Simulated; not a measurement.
Compare A (`B[SiH](C)S`) with its isomer B (`C[SiH2]BS`).

Calculated with an electronic-structure code (gas phase, PBE0-D4/def2-TZVP geometries, no zero-point term in ΔE). CCSD(T)/CBS adds triple-zeta CCSD(T) − MP2 to the extrapolated MP2 energy (def2 sets, frozen cores). Functionals use def2-TZVPP. B3LYP here is the variant with VWN-RPA as its local correlation; programs differ in this. Each species was taken in one conformer, which may not be the lowest.

A:

Z-matrix (Å, degrees):
```
Si
C 1 1.874
S 1 2.149 2 111.2
B 1 2.008 2 114.1 3 121.8
H 1 1.497 2 108.3 3 -120.6
H 2 1.093 1 110.1 3 179.6
H 2 1.092 1 110.9 3 -60.2
H 2 1.092 1 110.8 3 60.0
H 3 1.344 1 95.7 2 -53.9
H 4 1.195 1 122.8 2 -139.9
H 4 1.197 1 119.8 2 42.2
```

B:

Z-matrix (Å, degrees):
```
C
Si 1 1.879
H 1 1.092 2 110.9
H 1 1.092 2 110.8 3 120.1
H 1 1.092 2 110.6 3 -119.9
B 2 2.007 1 112.3 3 60.8
H 2 1.495 1 109.7 3 -61.5
H 2 1.494 1 109.3 3 -178.5
S 6 1.763 2 123.7 1 -125.7
H 6 1.196 2 123.1 1 54.3
H 9 1.347 6 99.9 2 0.3
```

Q: Which isomer does CCSD(T)/CBS put lower? Give the gap. (Best estimate.)

A: The calculation gave: B, by 12.2 kcal/mol.

Q: Give E(B) − E(A) in kcal/mol with B3LYP-D4, BLYP-D4, CCSD(T)/def2-SVP, HF/def2-TZVPP, CCSD/def2-TZVPP, LDA (SPW92), r2SCAN-D4. (Best estimate.)

A: The calculation gave: B3LYP-D4 -12.8, BLYP-D4 -13.7, CCSD(T)/def2-SVP -17.5, HF/def2-TZVPP -8.9, CCSD/def2-TZVPP -12.1, LDA (SPW92) -17.0, r2SCAN-D4 -13.7. None reverses the order clearly.

Q: Does the order hold for the free energy at 298.15 K (harmonic terms from PBE0-D4)? (An estimate is asked.)

A: the program gave: Yes: G(B) − G(A) = -11.2 kcal/mol, for one conformer each. Modes under 60 cm⁻¹, often nearly free rotors, make the harmonic entropy too high.

Largest T1 diagnostic: 0.014.

Leaving LDA and LC-ωPBE aside and taking each functional with its dispersion term where it has one, the values, not all of them listed here, spread over 3.4 kcal/mol, from PBE-D4 to BHLYP-D4. LDA lies −2.0 kcal/mol from PBE without D4. From PBE to PBE0 (25 % exact exchange), in def2-TZVPP and without D4, E(B) − E(A) moves by +1.5 kcal/mol.

Wall-clock times of runs on species here (11 atoms): BLYP-D4/def2-TZVPP single point (2 runs), 2.4 to 5.5 s each; LC-wPBE/def2-TZVPP single point (2 runs), 2.8 to 7 s each; BHLYP-D4/def2-TZVPP single point (2 runs), 3.1 to 8.5 s each; r2SCAN-D4/def2-TZVPP single point (2 runs), 4.7 to 13 s each; PBE0-D4/def2-TZVP relaxation (2 runs), 24 s to 1.8 min each; CCSD(T)/def2-TZVPP single point (2 runs), 4.4 to 13 min each. They ran on 2 threads of AMD EPYC 9B14 or Arm Neoverse N1. The hosts were shared, so the times are rough. The program was a development build.
